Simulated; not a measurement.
Nudged elastic band run: BClF2H2O

Input file:

```yaml
crystal:
  periodic: [false, false, false]
  atoms:
    - { symbol: B, position_ang: [0.096168, 0.018097, 0.059685] }
    - { symbol: F, position_ang: [-0.006871, 0.570463, 1.298041] }
    - { symbol: Cl, position_ang: [1.574443, 0.417134, -0.902645] }
    - { symbol: F, position_ang: [-1.068467, -0.137904, -0.624298] }
    - { symbol: O, position_ang: [0.350569, -1.750707, 0.568746] }
    - { symbol: H, position_ang: [-0.468159, -2.208024, 0.277157] }
    - { symbol: H, position_ang: [0.304216, -1.732159, 1.549512] }
basis:
  gaussian: { orbitals: def2-SVP }
hamiltonian:
  xc: blyp
neb:
  order_check: false
  images: 5
  f_tol: 0.05
  max_iterations: 6
  final_atoms:
    - { symbol: B, position_ang: [0.12952266, -0.5096876, -0.52269362] }
    - { symbol: F, position_ang: [0.06158614, -0.02833425, 2.29479608] }
    - { symbol: Cl, position_ang: [1.56476292, 0.4315204, -0.92780588] }
    - { symbol: F, position_ang: [-1.07460468, -0.12235169, -0.94898625] }
    - { symbol: O, position_ang: [0.27249153, -1.67425285, 0.19258299] }
    - { symbol: H, position_ang: [-0.58473271, -2.13783688, 0.29309801] }
    - { symbol: H, position_ang: [0.41287314, -0.78215713, 1.84520666] }
  initial_path:
    images:
      - { positions_ang: [[0.096168, 0.018097, 0.059685], [-0.006871, 0.570463, 1.298041], [1.574443, 0.417134, -0.902645], [-1.068467, -0.137904, -0.624298], [0.350569, -1.750707, 0.568746], [-0.468159, -2.208024, 0.277157], [0.304216, -1.732159, 1.549512]] }
      - { positions_ang: [[0.05874125, 0.01164313, 0.04090572], [-0.00659279, 0.37779543, 1.42312899], [1.57919675, 0.28992556, -0.913837], [-1.0999547, -0.09940295, -0.63280849], [0.36018389, -1.69310815, 0.55724729], [-0.39291206, -2.22051876, 0.21839873], [0.28323666, -1.48943426, 1.53316275]] }
      - { positions_ang: [[0.0213145, 0.00518925, 0.02212644], [-0.00631457, 0.18512785, 1.54821699], [1.5839505, 0.16271713, -0.925029], [-1.1314424, -0.0609019, -0.64131897], [0.36979878, -1.6355093, 0.54574858], [-0.31766512, -2.23301352, 0.15964046], [0.26225731, -1.24670952, 1.51681351]] }
      - { positions_ang: [[-0.01611225, -0.00126462, 0.00334717], [-0.00603636, -0.00753972, 1.67330498], [1.58870425, 0.03550869, -0.93622101], [-1.1629301, -0.02240085, -0.64982946], [0.37941367, -1.57791044, 0.53424987], [-0.24241818, -2.24550829, 0.10088219], [0.24127797, -1.00398478, 1.50046426]] }
      - { positions_ang: [[0.03243272, -0.17073894, -0.17199976], [0.01650448, -0.01447123, 1.88046868], [1.58072381, 0.1675126, -0.93341596], [-1.13348829, -0.0557178, -0.74954839], [0.34377295, -1.61002458, 0.42036091], [-0.35652302, -2.20961782, 0.16495413], [0.29847636, -0.93004223, 1.6153784]] }
      - { positions_ang: [[0.08097769, -0.34021327, -0.34734669], [0.03904531, -0.02140274, 2.08763238], [1.57274336, 0.2995165, -0.93061092], [-1.10404649, -0.08903474, -0.84926732], [0.30813224, -1.64213872, 0.30647195], [-0.47062787, -2.17372735, 0.22902607], [0.35567475, -0.85609968, 1.73029253]] }
      - { positions_ang: [[0.12952266, -0.5096876, -0.52269362], [0.06158614, -0.02833425, 2.29479608], [1.56476292, 0.4315204, -0.92780588], [-1.07460468, -0.12235169, -0.94898625], [0.27249153, -1.67425285, 0.19258299], [-0.58473271, -2.13783688, 0.29309801], [0.41287314, -0.78215713, 1.84520666]] }
```

Launched with:

```bash
$ dft run input.yaml --threads 2 --pin off --max-ram 3072MiB --backend cpu --events-out ev --progress --plain --runs-dir out
```

Output, in part (warnings, iteration lines):

```
NEB end point (image 0): max|allowed force component| = 1.835e-2 eV/Å (the criterion of neb.relax_end_points is 1.000e-2)
NEB end point (image 6): max|allowed force component| = 1.493e-2 eV/Å (the criterion of neb.relax_end_points is 1.000e-2)
NEB iter   1: max|band force component| = 6.625e0 eV/Å  barrier→ = 2.9375 eV  barrier← = 2.5593 eV  Δτ_max = 0.2000 Å  (190 SCF iters)
NEB iter   2: max|band force component| = 2.150e0 eV/Å  barrier→ = 1.3493 eV  barrier← = 0.9711 eV  Δτ_max = 0.1983 Å  (162 SCF iters)
NEB iter   3: max|band force component| = 2.341e0 eV/Å  barrier→ = 1.1130 eV  barrier← = 0.7349 eV  Δτ_max = 0.1019 Å  (151 SCF iters)
NEB iter   4: max|band force component| = 1.017e0 eV/Å  barrier→ = 1.0143 eV  barrier← = 0.6362 eV  Δτ_max = 0.0881 Å  (157 SCF iters)
NEB iter   5: max|band force component| = 5.947e-1 eV/Å  barrier→ = 0.9806 eV  barrier← = 0.6024 eV  Δτ_max = 0.0577 Å  (139 SCF iters)
NEB iter   6: max|band force component| = 6.535e-1 eV/Å  barrier→ = 0.9208 eV  barrier← = 0.5427 eV  CI = image 3  Δτ_max = 0.0740 Å  (137 SCF iters)
Error: NEB band did not converge after 6 iterations: max|band force component| = 6.54e-1 eV/Å (threshold 5.0e-2); raise `neb.max_iterations` in a new run, which can start from the last band evaluated (`neb.initial_path`, with `crystal.atoms` and `neb.final_atoms` set to its first and last images), …
```

The run ended unconverged. The band didn't meet its force threshold, so its energies are provisional: the largest band force was still 0.65 eV/Å, and over the last iterations the top moved between 0.92 and 1.01 eV. The orbitals stay closed-shell, which can raise the energy where a bond breaks towards radicals; this wasn't checked here.

Final band (atoms are numbered from 1 in the order of the input):

```json
{"image": "0", "path coordinate (Å)": "0.00", "energy (kcal/mol)": "0.0", "B1–F2 (Å)": "1.36", "O5–H7 (Å)": "0.98", "F2–H7 (Å)": "2.34"}
{"image": "1", "path coordinate (Å)": "0.37", "energy (kcal/mol)": "2.4", "B1–F2 (Å)": "1.39", "O5–H7 (Å)": "0.99", "F2–H7 (Å)": "1.87"}
{"image": "2", "path coordinate (Å)": "0.74", "energy (kcal/mol)": "13.8", "B1–F2 (Å)": "1.53", "O5–H7 (Å)": "1.07", "F2–H7 (Å)": "1.43"}
{"image": "3", "path coordinate (Å)": "1.11", "energy (kcal/mol)": "21.2", "B1–F2 (Å)": "1.80", "O5–H7 (Å)": "1.33", "F2–H7 (Å)": "1.10"}
{"image": "4", "path coordinate (Å)": "1.48", "energy (kcal/mol)": "13.5", "B1–F2 (Å)": "2.18", "O5–H7 (Å)": "1.61", "F2–H7 (Å)": "0.97"}
{"image": "5", "path coordinate (Å)": "1.85", "energy (kcal/mol)": "9.5", "B1–F2 (Å)": "2.57", "O5–H7 (Å)": "1.80", "F2–H7 (Å)": "0.95"}
{"image": "6", "path coordinate (Å)": "2.22", "energy (kcal/mol)": "8.7", "B1–F2 (Å)": "2.86", "O5–H7 (Å)": "1.88", "F2–H7 (Å)": "0.95"}
```

Run time: 36 s on 2 threads of Arm Neoverse V1, with other jobs on the host, peak memory 0.12 GiB.
